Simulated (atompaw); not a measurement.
**PBE PAW (atompaw) dataset for Re (Z = 75), scalar-relativistic all-electron reference.**

Input for atompaw 4.2.0.5:

```
Re 75
GGA-PBE scalarrelativistic loggrid 2001 logderivrange -2 5 176
6 6 5 4 0 0
6 1 0
5 2 5
0 0 0
c
c
c
c
c
v
c
c
c
c
v
c
c
v
c
2
3.00 2.20 2.60 2.90
y
-0.1
n
y
0.4
n
y
2.5
n
modrrkj vanderbiltortho besselshape
bessel
3.00
1.10
3.00
3.00
2.10
2.10
PWSCFOUT
UPFDX 0.0125d0 UPFXMIN -7.d0 UPFZMESH 75.d0
END
```

Command:

```bash
atompaw < Re.input > Re.log
```

Output (summary file):

```
[... start of the log left out ...]
   Valence                  :     -674.79422067021494

 PAW parameters:
       lmax =            2
         rc =    3.0181283919792654
        irc =         1522
   rc_shape =    2.2031532400635014
    rc_vloc =    2.6141744798531703
    rc_core =    2.9166199790365317
   Vloc: truncated form - Vps(r)=A.sin(qr)/r for r<rc
   Projector type: modified RKKJ projectors + Vanderbilt ortho.
   Bessel compensation charge shape zeroed at   2.2032E+00

 Number of basis functions     6
 No.   n  nodes  l      Energy         Cp coeff         Occ
  1    6    5    0   -0.4368380E+00 -0.1890353E+01  0.2000000E+01
  2  999    6    0   -0.1000000E+00  0.1141037E+00  0.0000000E+00
  3    6    4    1   -0.9691624E-01 -0.1094357E+02  0.0000000E+00
  4  999    5    1    0.4000000E+00  0.5505510E+00  0.0000000E+00
  5    5    2    2   -0.3944622E+00  0.2883529E+01  0.5000000E+01
  6  999    3    2    0.2500000E+01  0.8288305E+00  0.0000000E+00

 Eigenvalues of overlap operator (in the basis of projectors):
    1       -2.04317282E+00
    2       -1.22715014E-02
    3        8.48216700E-01
    4        1.41978890E+00
    5        3.75219408E+00
    6        3.99195307E+00

The overlap operator has at least one negative eigenvalue!
It might be not positive definite...
Program is stopping.
This probably means that your projectors are too similar
or that your PAW basis is incomplete.
Advice: try to change your input parameters (f.i. : reference energies).
```

The run stopped because the overlap operator built from these waves and projectors is not positive definite.

The run took about 13 s on one core of a shared server CPU.
